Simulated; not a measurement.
Ag(CO)(SH) (CHAgOS) was relaxed with B3LYP-D4 (def2-TZVP) in these states: charge +1 doublet, neutral singlet. The geometries follow in no particular order.

In the def2 sets Ag takes a core potential; there is no spin–orbit coupling.

A:

```xyz
5

Ag   -0.1466    0.1855    0.0368
C    -0.5069   -0.4175   -1.9649
O    -0.6946   -0.7362   -3.0165
S     0.2005    0.9366    2.3014
H     1.1476    0.0316    2.6432
```

B:

```csv
atom,x (Å),y (Å),z (Å)
Ag1,0.048,0.172,-0.189
C2,1.271,-1.435,-0.444
O3,1.941,-2.329,-0.572
S4,-1.320,2.025,0.051
H5,-1.941,1.566,1.153
```

Q: Judge from the bond lengths which geometry belongs to which state (an estimate).

A: A is the charge +1 doublet (Ag1–S4 2.411 Å, Ag1–C2 2.121 Å, C2–O3 1.115 Å); B is the neutral singlet (Ag1–S4 2.316 Å, Ag1–C2 2.036 Å, C2–O3 1.124 Å).

Run times: of two timed runs behind this (B3LYP-D4/def2-TZVP relaxation; inputs of 5 atoms), the shorter took 9 s of wall time and the longer 12 s, on 4 threads of Arm Neoverse V2. The hosts were shared, so the times are rough. The program was a development build.
